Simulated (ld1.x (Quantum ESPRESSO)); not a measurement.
# curium (Cm): what ld1.x (Quantum ESPRESSO) 7.5 does with a changed input

Command:

```bash
ld1.x < Cm.in > Cm.out
```

Input:

```
&input
   title='Cm', zed=96., rel=1, dft='PBE', iswitch=3,
   config='[Rn] 5f7 6d1 7s1.75 7p0.25',
   nld=3, rlderiv=3.95, eminld=-2.0, emaxld=5.0, deld=0.02
 /
 &inputp
   pseudotype=2, tm=.true., lloc=0,
   nlcc=.true., rcore=2.80,
   file_pseudopw='Cm.UPF', file_wfcaegen='ae.wfc', file_wfcncgen='nc.wfc', file_beta='beta', file_chi='chi'
 /
4
7P  2  1   0.25   0.00  3.15  3.15  0.0
6D  3  2   1.00   0.00  3.65  3.65  0.0
7S  1  0   1.75   0.00  3.30  3.30  0.0
 &test
   configts(1)='6d1 7s1.75 7p0.25'
 /
```

Output:

```
Program LD1 v.7.5

 %%%%%%%%%%%%%%%%%%%%%%%%%%%%%%%%%%%%%%%%%%%%%%%%%%%%%%%%%%%%%%%%%%%%%%%%%%%%%%
     Error in routine read_psconfig (5010):
     reading pseudo wavefunctions configuration
 %%%%%%%%%%%%%%%%%%%%%%%%%%%%%%%%%%%%%%%%%%%%%%%%%%%%%%%%%%%%%%%%%%%%%%%%%%%%%%

     stopping ...
```

Q: This input was made by a single change from one that runs to its end. What was changed?

A: The change: count of waves off by +1. The program refuses the input: "read_psconfig: reading pseudo wavefunctions configuration".
